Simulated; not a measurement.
Reactions of `[AlH2][O]C=N[SiH3]`.

Calculated with an electronic-structure code (gas phase, PBE0-D4/def2-TZVP geometries, no zero-point term in ΔE). CCSD(T)/CBS adds triple-zeta CCSD(T) − MP2 to the extrapolated MP2 energy (def2 sets, frozen cores). This one scheme is used for every species. Double bonds are as drawn, so ΔE can hold a change between cis and trans. DFT in def2-TZVPP. B3LYP here is the variant with VWN-RPA as its local correlation; programs differ in this. def2 core potentials past Kr. For Ga, In outer-core shells are correlated without core-valence functions, which leaves a few kJ/mol of doubt a bond. Scalar relativity is left out up to krypton. Each species was taken in one conformer, which may not be the lowest. Close contacts that the SMILES don't draw, and that count in the energies: H···Al 2.01 Å in `[AlH2][S][AlH][SiH3]`; Al···F 1.96 Å in `F[CH](F)[AlH2]`.

```tsv
reaction	r2SCAN-D4 (kcal/mol)	B3LYP-D4 (kcal/mol)
`[AlH2][O]/C=N\[SiH3]` + `[OH][Ga]([OH])[OH]` → `[OH][Ga]([OH])[O][SiH3]` + `N=C[O][AlH2]`	-12.1	-12.6
`[AlH2][O]/C=N\[SiH3]` + `C[Si](O)(F)F` → `C[Si](F)(F)[O][AlH2]` + `O/C=N/[SiH3]`	-11.4	-11.1
`[AlH2][O]/C=N\[SiH3]` + `N=C=CO` → `N=C=C[O][AlH2]` + `O/C=N/[SiH3]`	-6.5	-6.1
`[AlH2][O]/C=N\[SiH3]` + `[SiH3][AlH][SH]` → `[AlH2][S][AlH][SiH3]` + `O/C=N/[SiH3]`	-4.7	0.0
`[AlH2][O]/C=N\[SiH3]` + `[NH2][In]([OH])[SH]` → `[NH2][In]([SH])[O][SiH3]` + `N=C[O][AlH2]`	-13.9	-13.9
`[AlH2][O]/C=N\[SiH3]` + `CCNC` → `CC[N](C)[AlH2]` + `O/C=N/[SiH3]`	5.5	6.7
`[AlH2][O]/C=N\[SiH3]` + CH₃NH₂ → `C[NH][AlH2]` + `O/C=N/[SiH3]`	3.9	5.0
`[AlH2][O]/C=N\[SiH3]` + `FCF` → `F[CH](F)[AlH2]` + `O/C=N/[SiH3]`	34.1	36.7
`[AlH2][O]/C=N\[SiH3]` + `N=[C](O)[GaH2]` → `O/[C]([GaH2])=N/[SiH3]` + `N=C[O][AlH2]`	-5.0	-3.2
`[AlH2][O]/C=N\[SiH3]` + `COB(O)S` → `COB(S)O[SiH3]` + `N=C[O][AlH2]`	-8.9	-9.9
```

**Question.** Give the CCSD(T)/CBS values in the same order. (An estimate is asked.)

**Answer.** The program gave: -13.1, -11.3, -5.9, -2.8, -15.2, 6.3, 4.9, 36.3, -4.5, -10.1 kcal/mol.

Largest T1 diagnostic: 0.015, for `N=C=C[O][AlH2]`.

Wall-clock times of runs on species here (5 to 15 atoms): PBE0-D4/def2-TZVPP single point (23 runs), 0.45 to 15 s each on 2 to 4 threads, plus one NVIDIA H100 GPU for one of the runs; r2SCAN-D4/def2-TZVPP single point (23 runs), 0.9 to 23 s each on 2 to 4 threads, plus one NVIDIA H100 GPU for one of the runs; PBE0-D4/def2-TZVP relaxation (23 runs), 2.4 s to 2.3 min each on 2 to 4 threads, plus one NVIDIA H100 GPU for 4 of the runs; PBE0-D4/def2-TZVP vibrational analysis (16 runs), 7 s to 4.4 min each on 2 to 4 threads. They ran on various AMD EPYC and Arm Neoverse processors (where recorded). Some hosts and some GPUs were shared, and the program was a development build.
